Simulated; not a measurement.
Reactions of C$_{2}$H$_{5}$FGeSi, SMILES `F[SiH2]C#[C][GeH3]`.

Gas-phase electronic energies from the program, PBE0-D4/def2-TZVP geometries. CCSD(T)/CBS adds triple-zeta CCSD(T) − MP2 to the extrapolated MP2 energy (def2 sets, frozen cores). This one scheme is used for every species. DFT in def2-TZVPP. For Ge outer-core shells are correlated without core-valence functions, which leaves a few kJ/mol of doubt a bond. Scalar relativity is left out up to krypton. One conformer a species, not always the lowest.

```json
{"reaction": "`F[SiH2]C#[C][GeH3]` + SiH₄ → `[SiH3]C#[C][GeH3]` + `F[SiH3]`", "CCSD(T)/CBS(def2) (kJ/mol)": "?"}
{"reaction": "`F[SiH2]C#[C][GeH3]` + `N[SiH3]` → `F[SiH2]N[SiH3]` + `C#[C][GeH3]`", "CCSD(T)/CBS(def2) (kJ/mol)": "-41"}
{"reaction": "`F[SiH2]C#[C][GeH3]` + `[CH3][AlH][CH3]` → `[CH3][AlH][CH2][SiH2]F` + `C#[C][GeH3]`", "CCSD(T)/CBS(def2) (kJ/mol)": "16"}
{"reaction": "`F[SiH2]C#[C][GeH3]` + `O[SiH2]O` → `O[SiH2]O[SiH2]F` + `C#[C][GeH3]`", "CCSD(T)/CBS(def2) (kJ/mol)": "-87"}
```

Problem. Fill in the missing values. (Estimate.)

Solution. The program gave: `F[SiH2]C#[C][GeH3]` + SiH₄ → `[SiH3]C#[C][GeH3]` + `F[SiH3]`: +6.6 kJ/mol.

Largest T1 diagnostic: 0.013, for `[SiH3]C#[C][GeH3]`.

Wall times of runs on species here: PBE0-D4/def2-TZVP vibrational analysis (10 runs), 7.5 s to 9 min each. They ran on 2 to 4 threads of various AMD EPYC and Arm Neoverse processors (where recorded), plus one NVIDIA H100 GPU for one of the runs. Some shared hosts and GPUs; development build.
